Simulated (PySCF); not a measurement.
C$_{2}$H$_{12}$N$_{2}$OSi$_{3}$: full NMR table

```
Formula                               : C2H12N2OSi3
SMILES                                : CN([SiH3])C(=O)[Si@H](N)[SiH3]
Point group of the computed structure : C1
Degrees of unsaturation               : 1
Carbon signals                        : 2
Proton signals                        : 5
```

Structure with atom numbers: `[CH3:1][N:2]([SiH3:3])[C:4](=[O:5])[Si@H:6]([NH2:7])[SiH3:8]`. Each H is labelled by its parent atom.

All values are calculated (PySCF 2.14.0 with density-fitted response routines): GFN2-xTB structure, σ from GIAO-PBE0/pcSseg-1. Fast rotation and ring inversion assumed for equivalent nuclei, non-relativistic, a single conformation, no solvent.

δ = σ(ref) − σ, references computed at the same level: TMS for 1H (σ = 31.72 ppm), 13C (σ = 186.93 ppm), 29Si (σ = 349.16 ppm); 15N (σ = 267.73 ppm) against NH3; 17O (σ = 336.08 ppm) against H2O.

| carbon | δC, type | δH (multiplicity) | HMBC from (2–3 bonds) | span of the C tensor (ppm) |
| --- | --- | --- | --- | --- |
| C1 | 34.0, CH3 | 3.39 (s) | H(Si3) | 38 |
| C4 | 197.1, C | – | H(Si6), H(Si3), H(Si8), H(C1) | 172 |

Other nuclei:
```csv
atoms,nucleus,environment,δ (ppm),σ (ppm)
H(Si6),1H,"hydrogen on a silicon bonded to C, N, Si",5.47,26.24
H(Si3),1H,hydrogen on a silicon bonded to N,4.43,27.29
H(Si8),1H,hydrogen on a silicon bonded to Si,3.60,28.12
H(N7),1H,hydrogen on a nitrogen bonded to Si,0.17,31.54
Si6,29Si,"silicon bonded to C, N, Si, H",-40.8,390.0
Si3,29Si,"silicon bonded to N, 3 H",-71.5,420.7
Si8,29Si,"silicon bonded to Si, 3 H",-118.2,467.4
N2,15N,amide-type nitrogen,150.5,117.2
N7,15N,"nitrogen bonded to Si, 2 H",9.0,258.7
O5,17O,amide-type carbonyl oxygen,513.8,-177.7
```

- Carbon types of the structure: 1 × C, 1 × CH3, leaving 9 H on heteroatoms.
- δC 197.1: carbonyl carbon.
- δC 34.0: methyl carbon bonded to N; deshielded by the electronegative neighbour.
- δH 3.60: hydrogen on a silicon bonded to Si.
- δH 3.39: hydrogen on a methyl carbon bonded to N; its carbon carries N, hence the downfield position.
- δH 0.17: hydrogen on a nitrogen bonded to Si; labile proton, position sensitive to the medium.

OH and NH positions are those of a molecule without intermolecular hydrogen bonds; in solution they move with solvent, concentration and temperature, and exchange usually removes their couplings. Shifts are as computed. Against solution values, carbons near 30 ppm lie about +3 ppm off and those near 130 ppm about +5 ppm. Of 1211 compounds with measured shifts, 218 miss one by over three times the rms of a fit or turn the order of signals round; such compounds aren't used in these exercises. Unscaled 17O shifts of doubly bonded oxygen tend to come out too high, by tens of ppm or more. Experimental scales use liquid or dissolved standards, which lie at an offset from isolated NH3 (liquid NH3: subtract about 20 ppm) and H2O (liquid H2O: subtract about 36 ppm). Unscaled 15N shifts of sp2 nitrogen come out 20 to 40 ppm too high even then. No couplings were computed; multiplicities are counted from neighbouring protons, with m where these are inequivalent, close in shift, in a saturated or five-membered ring or joined by F or P, and br s for small geminal =CH2 splittings.

The PBE0/pcSseg-1 NMR shielding run behind this (20 atoms in its input) needed 2.6 min of wall time on one thread of Intel Xeon at 2.5 GHz, with a peak memory of 1 GiB. The host was shared with other jobs.
